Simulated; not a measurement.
Kinetic energies: the exact non-interacting value of the Kohn-Sham orbitals and orbital-free approximations, in hartree. Species: Ra+ [Rn] 7s1; Lu2+ [Xe] 4f14 6s1. Calculated with a radial shooting solver on a logarithmic mesh with Libxc functionals: non-relativistic Kohn-Sham, PBE, spin-polarised, spherical densities, point nucleus. Every spin shell is full or empty, so the densities are truly spherical. Functionals are evaluated on that one density, not self-consistently.

functional	Ra+	Lu2+
exact	23093.1	13851.1
Thomas-Fermi	22063	13178
von Weizsacker	7916.4	5111.9
TF + vW	29979	18290
TF + vW/5	23646	14200
APBEK	23107	13849
Perdew 92	22944	13747
Thakkar	22911	13740
PG1	25856	15646
DePristo-Kress	23050	13817
Ernzerhof	22988	13777

Cost: of two timed runs behind this, the shorter took 0.26 s of wall time and the longer 0.28 s, on one thread (processor not recorded).
